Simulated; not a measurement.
Basis sets compared for Cu(NCMe)(NH2) (C2H5CuN2). The state is a singlet with charge 0. Geometry r2SCAN-D4/def2-SVP. The program on 2 threads of Arm Neoverse V1 on a shared host; times are rough, and most runs start from earlier orbitals.

```xyz
10

C    -0.5179    0.7607    0.8346
C    -1.1237    1.7334    1.7174
Cu    0.7240   -1.1856   -1.0257
N    -0.0290   -0.0177    0.1146
N     1.4834   -2.4210   -2.0990
H    -1.2316    1.3237    2.7343
H    -2.1212    2.0152    1.3454
H    -0.5014    2.6405    1.7690
H     0.9224   -2.6905   -2.9102
H     2.3949   -2.1588   -2.4805
```

Binding counts from free atoms (C triplet, Cu doublet, N quartet, H doublet) in the same basis, without a counterpoise term.

| level | functions | energy (Eh) | HOMO (eV) | LUMO (eV) | binding per atom (eV) | wall time |
| --- | --- | --- | --- | --- | --- | --- |
| PBE-D4/def2-SVP | 112 | -1828.4010 | -3.34 | -1.27 | 4.07 | 2 s |
| PBE0-D4/def2-SVP | 112 | -1828.4036 | -4.38 | -0.44 | 3.90 | 2.6 s |

**Question.** Estimate the rows for PBE-D4/def2-TZVP (with forces), PBE0-D4/def2-TZVP.

**Answer.** 
```
                         level  functions  energy (Eh)  HOMO (eV)  LUMO (eV)  binding per atom (eV)  wall time
PBE-D4/def2-TZVP (with forces)        199   -1828.8755      -3.80      -1.52                   4.02      4.3 s
             PBE0-D4/def2-TZVP        199   -1828.8657      -4.83      -0.63                   3.86      5.5 s
```
